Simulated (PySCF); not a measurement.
PySCF job for H8NSi3, SMILES [SiH3]N([SiH2])[SiH3], multiplicity 2, PBE/def2-TZVP. Geometry: B3LYP-D3(BJ)/def2-SVP. The isomer is the one that the SMILES or the coordinates give; other isomers of the formula were not compared.

```python
import numpy as np
from pyscf import gto, scf, dft, lo
from pyscf.data import radii
from pyscf.prop.polarizability import uks as pol

mol = gto.M(
    atom='''
    Si   -1.56490739    0.91251077   -0.04088613
    N    -0.04692804    0.01444485   -0.00470205
    Si    0.01702134   -1.68388779   -0.48025490
    Si    1.44922896    0.84144104    0.44057046
    H    -2.66563027    0.08060614    0.55023040
    H    -1.35902998    2.15347105    0.77921111
    H     0.85807824   -1.87434597   -1.69705845
    H    -1.37494230   -2.12906768   -0.76861661
    H     0.59178727   -2.51531662    0.61685736
    H     1.50698966    1.11362293    1.90541150
    H     1.56708973    2.13664571   -0.28802401
    H     2.58535343   -0.04762583    0.06289119
    ''',
    basis='def2-TZVP',
    charge=0,
    spin=1,
    max_memory=1600,
    verbose=4,
)
mf = dft.UKS(mol, xc='pbe').density_fit(auxbasis='def2-universal-jkfit')
mf.grids.level = 3
mf.conv_tol = 1e-10
mf.max_cycle = 100
mf.kernel()
fine, coarse = mf.grids, dft.Grids(mol).set(level=1).build(with_non0tab=True)
for _ in range(3):  # follow internal instabilities
    mf.grids = coarse
    mo, _, stable, _ = mf.stability(return_status=True, nroots=4)
    mf.grids = fine
    if stable:
        break
    mf.kernel(mf.make_rdm1(mo, mf.mo_occ))
mf.analyze()

# [left out here: the lines that compute and print the populations, bond orders and multipoles]
```

Log of the run:

```
[...]
spin_pop of  8 H 1s        0.00186
spin_pop of  8 H 2s        0.00000
spin_pop of  8 H 3s        0.00002
spin_pop of  8 H 2px       0.00003
spin_pop of  8 H 2py      -0.00000
spin_pop of  8 H 2pz       0.00002
spin_pop of  9 H 1s        0.00257
spin_pop of  9 H 2s        0.00004
spin_pop of  9 H 3s        0.00011
spin_pop of  9 H 2px      -0.00000
spin_pop of  9 H 2py      -0.00000
spin_pop of  9 H 2pz       0.00004
spin_pop of  10 H 1s        0.00494
spin_pop of  10 H 2s        0.00018
spin_pop of  10 H 3s        0.00021
spin_pop of  10 H 2px       0.00000
spin_pop of  10 H 2py       0.00006
spin_pop of  10 H 2pz       0.00002
spin_pop of  11 H 1s        0.00031
spin_pop of  11 H 2s       -0.00000
spin_pop of  11 H 3s        0.00000
spin_pop of  11 H 2px      -0.00000
spin_pop of  11 H 2py      -0.00000
spin_pop of  11 H 2pz      -0.00000
 ** Mulliken Spin Density (per atom)  **
spin density of  0 Si =      0.80596
spin density of  1 N =      0.11508
spin density of  2 Si =      0.00041
spin density of  3 Si =      0.00844
spin density of  4 H =      0.03638
spin density of  5 H =      0.02139
spin density of  6 H =      0.00198
spin density of  7 H =     -0.00007
spin density of  8 H =      0.00193
spin density of  9 H =      0.00276
spin density of  10 H =      0.00541
spin density of  11 H =      0.00031
 ** Mulliken pop alpha/beta on meta-lowdin orthogonal AOs **
 ** Mulliken pop       alpha | beta **
pop of  0 Si 1s        0.99999 | 0.99999
pop of  0 Si 2s        0.99978 | 0.99978
pop of  0 Si 3s        0.68834 | 0.53278
pop of  0 Si 4s        0.00351 | 0.00146
pop of  0 Si 5s        0.00020 | 0.00016
pop of  0 Si 2px       0.99989 | 0.99989
pop of  0 Si 2py       0.99989 | 0.99990
pop of  0 Si 2pz       0.99990 | 0.99988
pop of  0 Si 3px       0.34072 | 0.31394
pop of  0 Si 3py       0.40255 | 0.36692
pop of  0 Si 3pz       0.74869 | 0.16796
pop of  0 Si 4px       0.00373 | 0.00353
pop of  0 Si 4py       0.00342 | 0.00337
pop of  0 Si 4pz       0.00209 | 0.00146
pop of  0 Si 5px       0.00048 | 0.00052
pop of  0 Si 5py       0.00038 | 0.00045
pop of  0 Si 5pz       0.00018 | 0.00009
pop of  0 Si 6px       0.00007 | 0.00007
pop of  0 Si 6py       0.00005 | 0.00005
pop of  0 Si 6pz       0.00005 | 0.00002
pop of  0 Si 3dxy      0.00331 | 0.00365
pop of  0 Si 3dyz      0.00577 | 0.00500
pop of  0 Si 3dz^2     0.00275 | 0.00165
pop of  0 Si 3dxz      0.00851 | 0.00563
pop of  0 Si 3dx2-y2    0.00311 | 0.00282
pop of  0 Si 4dxy      0.00087 | 0.00091
pop of  0 Si 4dyz      0.00053 | 0.00063
pop of  0 Si 4dz^2     0.00005 | 0.00006
pop of  0 Si 4dxz      0.00016 | 0.00022
pop of  0 Si 4dx2-y2    0.00095 | 0.00093
pop of  0 Si 4f-3      0.00022 | 0.00020
pop of  0 Si 4f-2      0.00011 | 0.00010
pop of  0 Si 4f-1      0.00007 | 0.00015
pop of  0 Si 4f+0      0.00022 | 0.00042
pop of  0 Si 4f+1      0.00005 | 0.00007
pop of  0 Si 4f+2      0.00004 | 0.00003
pop of  0 Si 4f+3      0.00003 | 0.00003
pop of  1 N 1s        0.99995 | 0.99995
pop of  1 N 2s        0.70112 | 0.69672
pop of  1 N 3s        0.00028 | 0.00028
pop of  1 N 4s        0.00110 | 0.00106
pop of  1 N 5s        0.00010 | 0.00009
pop of  1 N 2px       0.68961 | 0.68939
pop of  1 N 2py       0.69722 | 0.68622
pop of  1 N 2pz       0.84639 | 0.75010
pop of  1 N 3px       0.00063 | 0.00055
pop of  1 N 3py       0.00090 | 0.00077
pop of  1 N 3pz       0.00876 | 0.00577
pop of  1 N 4px       0.00076 | 0.00078
pop of  1 N 4py       0.00075 | 0.00076
pop of  1 N 4pz       0.00015 | 0.00015
pop of  1 N 3dxy      0.00014 | 0.00015
pop of  1 N 3dyz      0.00029 | 0.00030
pop of  1 N 3dz^2     0.00090 | 0.00101
pop of  1 N 3dxz      0.00014 | 0.00012
pop of  1 N 3dx2-y2    0.00012 | 0.00012
pop of  1 N 4dxy      0.00003 | 0.00003
pop of  1 N 4dyz      0.00007 | 0.00007
pop of  1 N 4dz^2     0.00020 | 0.00019
pop of  1 N 4dxz      0.00007 | 0.00005
pop of  1 N 4dx2-y2    0.00003 | 0.00003
pop of  1 N 4f-3      0.00023 | 0.00022
pop of  1 N 4f-2      0.00006 | 0.00006
pop of  1 N 4f-1      0.00018 | 0.00019
pop of  1 N 4f+0      0.00023 | 0.00023
pop of  1 N 4f+1      0.00016 | 0.00017
pop of  1 N 4f+2      0.00007 | 0.00007
pop of  1 N 4f+3      0.00001 | 0.00001
pop of  2 Si 1s        0.99999 | 0.99999
pop of  2 Si 2s        0.99978 | 0.99978
pop of  2 Si 3s        0.53480 | 0.53529
pop of  2 Si 4s        0.00169 | 0.00166
pop of  2 Si 5s        0.00014 | 0.00014
pop of  2 Si 2px       0.99989 | 0.99989
pop of  2 Si 2py       0.99989 | 0.99989
pop of  2 Si 2pz       0.99989 | 0.99989
pop of  2 Si 3px       0.42969 | 0.42996
pop of  2 Si 3py       0.29723 | 0.29852
pop of  2 Si 3pz       0.42329 | 0.42349
pop of  2 Si 4px       0.00362 | 0.00356
pop of  2 Si 4py       0.00383 | 0.00384
pop of  2 Si 4pz       0.00447 | 0.00449
pop of  2 Si 5px       0.00032 | 0.00031
pop of  2 Si 5py       0.00057 | 0.00057
pop of  2 Si 5pz       0.00037 | 0.00035
pop of  2 Si 6px       0.00004 | 0.00004
pop of  2 Si 6py       0.00008 | 0.00008
pop of  2 Si 6pz       0.00004 | 0.00004
pop of  2 Si 3dxy      0.00242 | 0.00244
pop of  2 Si 3dyz      0.00792 | 0.00648
pop of  2 Si 3dz^2     0.00404 | 0.00344
pop of  2 Si 3dxz      0.00312 | 0.00291
pop of  2 Si 3dx2-y2    0.00408 | 0.00386
pop of  2 Si 4dxy      0.00102 | 0.00099
pop of  2 Si 4dyz      0.00072 | 0.00071
pop of  2 Si 4dz^2     0.00043 | 0.00042
pop of  2 Si 4dxz      0.00094 | 0.00088
pop of  2 Si 4dx2-y2    0.00079 | 0.00079
pop of  2 Si 4f-3      0.00020 | 0.00019
pop of  2 Si 4f-2      0.00013 | 0.00015
pop of  2 Si 4f-1      0.00019 | 0.00018
pop of  2 Si 4f+0      0.00007 | 0.00007
pop of  2 Si 4f+1      0.00034 | 0.00034
pop of  2 Si 4f+2      0.00023 | 0.00022
pop of  2 Si 4f+3      0.00007 | 0.00007
pop of  3 Si 1s        0.99999 | 0.99999
pop of  3 Si 2s        0.99978 | 0.99978
pop of  3 Si 3s        0.53547 | 0.53503
pop of  3 Si 4s        0.00168 | 0.00165
pop of  3 Si 5s        0.00013 | 0.00014
pop of  3 Si 2px       0.99989 | 0.99989
pop of  3 Si 2py       0.99989 | 0.99989
pop of  3 Si 2pz       0.99990 | 0.99990
pop of  3 Si 3px       0.32100 | 0.32045
pop of  3 Si 3py       0.40605 | 0.40188
pop of  3 Si 3pz       0.42785 | 0.42658
pop of  3 Si 4px       0.00374 | 0.00368
pop of  3 Si 4py       0.00385 | 0.00378
pop of  3 Si 4pz       0.00444 | 0.00435
pop of  3 Si 5px       0.00055 | 0.00054
pop of  3 Si 5py       0.00034 | 0.00033
pop of  3 Si 5pz       0.00035 | 0.00032
pop of  3 Si 6px       0.00007 | 0.00007
pop of  3 Si 6py       0.00005 | 0.00005
pop of  3 Si 6pz       0.00004 | 0.00004
pop of  3 Si 3dxy      0.00408 | 0.00361
pop of  3 Si 3dyz      0.00377 | 0.00325
pop of  3 Si 3dz^2     0.00469 | 0.00445
pop of  3 Si 3dxz      0.00542 | 0.00514
pop of  3 Si 3dx2-y2    0.00272 | 0.00269
pop of  3 Si 4dxy      0.00108 | 0.00107
pop of  3 Si 4dyz      0.00055 | 0.00057
pop of  3 Si 4dz^2     0.00101 | 0.00101
pop of  3 Si 4dxz      0.00021 | 0.00019
pop of  3 Si 4dx2-y2    0.00104 | 0.00101
pop of  3 Si 4f-3      0.00030 | 0.00029
pop of  3 Si 4f-2      0.00010 | 0.00003
pop of  3 Si 4f-1      0.00019 | 0.00014
pop of  3 Si 4f+0      0.00048 | 0.00050
pop of  3 Si 4f+1      0.00009 | 0.00008
pop of  3 Si 4f+2      0.00009 | 0.00007
pop of  3 Si 4f+3      0.00006 | 0.00006
pop of  4 H 1s        0.54984 | 0.51356
pop of  4 H 2s        0.00165 | 0.00155
pop of  4 H 3s        0.00054 | 0.00029
pop of  4 H 2px       0.00087 | 0.00091
pop of  4 H 2py       0.00064 | 0.00065
pop of  4 H 2pz       0.00018 | 0.00037
pop of  5 H 1s        0.54399 | 0.52253
pop of  5 H 2s        0.00160 | 0.00154
pop of  5 H 3s        0.00036 | 0.00024
pop of  5 H 2px       0.00008 | 0.00008
pop of  5 H 2py       0.00114 | 0.00116
pop of  5 H 2pz       0.00038 | 0.00061
pop of  6 H 1s        0.54306 | 0.54118
pop of  6 H 2s        0.00169 | 0.00165
pop of  6 H 3s        0.00056 | 0.00053
pop of  6 H 2px       0.00067 | 0.00065
pop of  6 H 2py       0.00009 | 0.00008
pop of  6 H 2pz       0.00123 | 0.00123
pop of  7 H 1s        0.53690 | 0.53703
pop of  7 H 2s        0.00161 | 0.00159
pop of  7 H 3s        0.00027 | 0.00027
pop of  7 H 2px       0.00148 | 0.00148
pop of  7 H 2py       0.00020 | 0.00019
pop of  7 H 2pz       0.00010 | 0.00007
pop of  8 H 1s        0.54229 | 0.54043
pop of  8 H 2s        0.00165 | 0.00165
pop of  8 H 3s        0.00052 | 0.00049
pop of  8 H 2px       0.00033 | 0.00031
pop of  8 H 2py       0.00054 | 0.00054
pop of  8 H 2pz       0.00110 | 0.00108
pop of  9 H 1s        0.54271 | 0.54014
pop of  9 H 2s        0.00174 | 0.00170
pop of  9 H 3s        0.00062 | 0.00051
pop of  9 H 2px       0.00007 | 0.00008
pop of  9 H 2py       0.00007 | 0.00007
pop of  9 H 2pz       0.00187 | 0.00183
pop of  10 H 1s        0.54193 | 0.53699
pop of  10 H 2s        0.00183 | 0.00165
pop of  10 H 3s        0.00059 | 0.00038
pop of  10 H 2px       0.00008 | 0.00008
pop of  10 H 2py       0.00141 | 0.00134
pop of  10 H 2pz       0.00047 | 0.00045
pop of  11 H 1s        0.53872 | 0.53842
pop of  11 H 2s        0.00162 | 0.00162
pop of  11 H 3s        0.00030 | 0.00030
pop of  11 H 2px       0.00103 | 0.00103
pop of  11 H 2py       0.00062 | 0.00062
pop of  11 H 2pz       0.00012 | 0.00012
In total            29.00000 | 28.00000
 [note: PySCF takes these on meta-Lowdin orbitals]
 ** Mulliken atomic charges   ( Nelec_alpha | Nelec_beta ) **
charge of  0Si =      0.36458  (     7.22069      6.41473 )
charge of  1N =     -0.78626  (     3.95067      3.83559 )
charge of  2Si =      0.54776  (     6.72632      6.72591 )
charge of  3Si =      0.54657  (     6.73094      6.72250 )
charge of  4H =     -0.07104  (     0.55371      0.51733 )
charge of  5H =     -0.07372  (     0.54756      0.52616 )
charge of  6H =     -0.09262  (     0.54730      0.54532 )
charge of  7H =     -0.08120  (     0.54057      0.54063 )
charge of  8H =     -0.09094  (     0.54644      0.54450 )
charge of  9H =     -0.09142  (     0.54709      0.54433 )
charge of  10H =     -0.08719  (     0.54630      0.54089 )
charge of  11H =     -0.08452  (     0.54241      0.54211 )
Dipole moment(X, Y, Z, Debye):  0.30108, -0.18605,  0.03894
Mulliken charges [ 0.0491 -0.2255  0.1584  0.1562 -0.0061 -0.0081 -0.0236 -0.0173 -0.0224
 -0.0233 -0.0186 -0.0186] spin [ 7.949e-01  9.110e-02  3.200e-03  1.180e-02  5.250e-02  3.490e-02
  2.100e-03 -5.000e-04  1.900e-03  3.500e-03  4.300e-03  3.000e-04]
lowdin charges [ 0.1128 -0.2041  0.1619  0.1658 -0.0291 -0.026  -0.034  -0.0246 -0.0332
 -0.0349 -0.0302 -0.0243] spin [ 8.044e-01  9.620e-02  1.470e-02  2.340e-02  3.290e-02  2.350e-02
  1.100e-03 -2.000e-04  1.100e-03  9.000e-04  1.700e-03  2.000e-04]
meta_lowdin charges [ 0.3646 -0.7863  0.5478  0.5466 -0.071  -0.0737 -0.0926 -0.0812 -0.0909
 -0.0914 -0.0872 -0.0845] spin [ 8.060e-01  1.151e-01  4.000e-04  8.400e-03  3.640e-02  2.140e-02
  2.000e-03 -1.000e-04  1.900e-03  2.800e-03  5.400e-03  3.000e-04]
bond order Si1-N2: Mayer 1.134, Wiberg (Lowdin) 1.429
bond order Si1-Si3: Mayer 0.093, Wiberg (Lowdin) 0.250
bond order N2-Si3: Mayer 1.077, Wiberg (Lowdin) 1.311
bond order Si1-Si4: Mayer 0.100, Wiberg (Lowdin) 0.256
bond order N2-Si4: Mayer 1.073, Wiberg (Lowdin) 1.304
bond order Si3-Si4: Mayer 0.088, Wiberg (Lowdin) 0.231
bond order Si1-H5: Mayer 0.926, Wiberg (Lowdin) 0.961
bond order Si1-H6: Mayer 0.925, Wiberg (Lowdin) 0.948
bond order Si3-H7: Mayer 0.932, Wiberg (Lowdin) 0.954
bond order Si3-H8: Mayer 0.939, Wiberg (Lowdin) 0.938
bond order Si3-H9: Mayer 0.933, Wiberg (Lowdin) 0.952
bond order Si4-H10: Mayer 0.932, Wiberg (Lowdin) 0.957
bond order Si4-H11: Mayer 0.934, Wiberg (Lowdin) 0.949
bond order Si4-H12: Mayer 0.935, Wiberg (Lowdin) 0.935
dipole / D [ 0.3011 -0.186   0.0389] traceless quadrupole (Buckingham) / D A [[ 0.5005  0.6803 -0.0102]
 [ 0.6803  0.7698  0.6621]
 [-0.0102  0.6621 -1.2702]]
ESP charges [-0.0468 -0.1285  0.177   0.1726  0.0124  0.0152 -0.0412 -0.0235 -0.0382
 -0.0397 -0.0281 -0.031 ]
Isotropic polarizability 91.6262757788
Polarizability anisotropy 22.5536510033
 [note: both in bohr^3. PySCF takes this anisotropy from the diagonal elements alone, so it depends on the axes; with the off-diagonal ones (xy -3.03, xz 2.16, yz 5.28) the rotation-invariant anisotropy is larger]
```

Self-consistency was reached.

Cost: very roughly 8 core-minutes.
